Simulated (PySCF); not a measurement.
Isomers of C7H13OP, one GFN2-xTB conformer each. Single-point energies are computed at PBE0/pcSseg-1 (PySCF, gas phase, no added dispersion term), electronic only.

| SMILES | GFN2-xTB relative energy (kcal/mol) |
| --- | --- |
| CC#CP(=O)(CC)CC | 1.8 |
| C/C=C\P1CCOCC1 | 17.8 |
| C#CC[P@@H](=O)C(C)(C)C | 3.0 |
| C=CCP1CCOCC1 | 20.6 |
| CC#C[P@@H](=O)CC(C)C | 0.0 |
| CC#C[P@@](C)(=O)C(C)C | 0.0 |

Conformers: `[CH3:1][C:2]#[C:3][P:4](=[O:5])([CH2:6][CH3:7])[CH2:8][CH3:9]` with C3–P4–C6–C7 51°, C3–P4–C8–C9 72°; `[CH3:1]/[CH:2]=[CH:3]\[P:4]1[CH2:5][CH2:6][O:7][CH2:8][CH2:9]1` with C2–C3–P4–C5 -86°, C3–P4–C5–C6 -156°, P4–C5–C6–O7 66°, C5–C6–O7–C8 -66°, C6–O7–C8–C9 66°; `[CH:1]#[C:2][CH2:3][P@@H:4](=[O:5])[C:6]([CH3:7])([CH3:8])[CH3:9]` with C2–C3–P4–O5 161°; `[CH2:1]=[CH:2][CH2:3][P:4]1[CH2:5][CH2:6][O:7][CH2:8][CH2:9]1` with C1–C2–C3–P4 113°, C2–C3–P4–C5 -73°, C3–P4–C5–C6 -156°, P4–C5–C6–O7 65°, C5–C6–O7–C8 -66°, C6–O7–C8–C9 66°; `[CH3:1][C:2]#[C:3][P@@H:4](=[O:5])[CH2:6][CH:7]([CH3:8])[CH3:9]` with C3–P4–C6–C7 -170°, P4–C6–C7–C8 -61°; `[CH3:1][C:2]#[C:3][P@@:4]([CH3:5])(=[O:6])[CH:7]([CH3:8])[CH3:9]` with C3–P4–C7–C8 -69°.

Problem. What does PBE0/pcSseg-1 give for the same structures?

Solution. 
| SMILES | PBE0/pcSseg-1 E (Eh) | PBE0/pcSseg-1 (kcal/mol) | GFN2-xTB (kcal/mol) | point group |
| --- | --- | --- | --- | --- |
| CC#C[P@@](C)(=O)C(C)C | -690.51952 | 0.0 | 0.0 | C1 |
| CC#CP(=O)(CC)CC | -690.51820 | 0.8 | 1.8 | C1 |
| C/C=C\P1CCOCC1 | -690.51450 | 3.1 | 17.8 | C1 |
| C=CCP1CCOCC1 | -690.51291 | 4.1 | 20.6 | C1 |
| CC#C[P@@H](=O)CC(C)C | -690.50312 | 10.3 | 0.0 | C1 |
| C#CC[P@@H](=O)C(C)(C)C | -690.49400 | 16.0 | 3.0 | C1 |

GFN2-xTB puts CC#C[P@@H](=O)CC(C)C lowest instead; measured from each level's own lowest isomer, the values differ by up to 16.5 kcal/mol (C=CCP1CCOCC1: 20.6 against 4.1). Neighbours under 2.5 kcal/mol apart (CC#C[P@@](C)(=O)C(C)C and CC#CP(=O)(CC)CC; CC#CP(=O)(CC)CC and C/C=C\P1CCOCC1; C/C=C\P1CCOCC1 and C=CCP1CCOCC1) can change places with a better method, another conformer or zero-point energy.

Problem. Which frontier levels, dipoles and rotational constants go with these structures?

Solution. 
```tsv
SMILES	HOMO (eV, PBE0/pcSseg-1)	LUMO (eV)	dipole (D)	A, B, C (MHz)
CC#C[P@@](C)(=O)C(C)C	-7.43	0.22	4.49	1999, 862.5, 736.9
CC#CP(=O)(CC)CC	-7.37	0.16	4.66	1436, 1001, 782.3
C/C=C\P1CCOCC1	-6.46	-0.07	1.28	3106, 823.1, 718.1
C=CCP1CCOCC1	-6.73	0.19	0.78	2895, 830.5, 716.2
CC#C[P@@H](=O)CC(C)C	-7.62	-0.03	4.33	2840, 600.0, 537.6
C#CC[P@@H](=O)C(C)(C)C	-7.43	0.67	3.52	1882, 1092, 853.6
```

Problem. As an exercise, what shares would exp(−E/RT) give at 500 K from these electronic energies alone (no entropy, no degeneracies)?

Solution. RT = 0.994 kcal/mol: CC#C[P@@](C)(=O)C(C)C 67.0 %, CC#CP(=O)(CC)CC 29.2 %, C/C=C\P1CCOCC1 2.8 %, C=CCP1CCOCC1 1.0 %, CC#C[P@@H](=O)CC(C)C under 0.1 %, C#CC[P@@H](=O)C(C)(C)C under 0.1 %.

Timing: 6 timed runs behind this (PBE0/pcSseg-1 NMR shielding; inputs of 22 atoms) took 49 s to 2.9 min of wall time each (median 1.7 min), on one thread of Arm Neoverse V2 (where recorded). Some hosts were shared with other jobs, which can slow a run.
